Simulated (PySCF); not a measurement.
# ²⁹Si chemical shifts

Computational details: structure optimised with GFN2-xTB, shielding tensors at PBE0/pcSseg-1 (GIAO), in PySCF 2.14 (no relativistic terms, gas phase, one averaged value for each set of equivalent atoms, single conformer).

Shieldings were converted by a linear fit to measured shifts: ²⁹Si (scatter 8.9 ppm rms, 25.8 ppm with the 6 outliers that the fit left out vs TMS, solution or neat liquid). A few per cent of atoms miss by over 2 rms, more outside the fitted compound classes.

(1) Give the ²⁹Si shifts of `C#CC(=C)C(=C)[SiH2]CC#N`, `CC#C[C@@]([SiH3])(C#N)C=O`, `C#C[SiH2]/C(=C/C#N)C(=C)C`, `P[SiH2]/N=C\n1cccc1`.

(2) Order these by ²⁹Si shift, lowest first.
A. C=NC1=CCO[SiH2]C(=O)C1
B. CC1=CCC[SiH2]S1
C. C=C(C#CC)/C=C\[SiH2]C#N
D. C=C[Si@@H]1CCSC1
E. C1C[C@@H]2C[C@H]1[SiH2]S2
F. C#C/C(=C/C#N)C(=C)C[SiH3]

Results:

(1) 
```csv
compound,environment,δ (ppm)
C#CC(=C)C(=C)[SiH2]CC#N,"silicon bonded to 2 C, 2 H",-45.3
CC#C[C@@]([SiH3])(C#N)C=O,"silicon bonded to C, 3 H",-43.6
C#C[SiH2]/C(=C/C#N)C(=C)C,"silicon bonded to 2 C, 2 H",-60.1
P[SiH2]/N=C\n1cccc1,"silicon bonded to N, P, 2 H",-50.2
```

(2) C (-77.8 ppm, silicon bonded to 2 C, 2 H), F (-59.8 ppm, silicon bonded to C, 3 H), A (-43.4 ppm, silicon bonded to C, O, 2 H, in a 7-membered ring), B (-32.3 ppm, silicon bonded to C, S, 2 H, in a 6-membered ring), E (-19.4 ppm, silicon bonded to C, S, 2 H, in a 5-membered ring), D (-5.3 ppm, silicon bonded to 3 C, H, in a 5-membered ring).

Cost: 10 timed runs behind this (PBE0/pcSseg-1 NMR shielding; inputs of 16 to 19 atoms) took 38 s to 1.8 min of wall time each (median 56 s), on one thread of various Arm Neoverse processors. The hosts were shared with other jobs, which can slow a run.
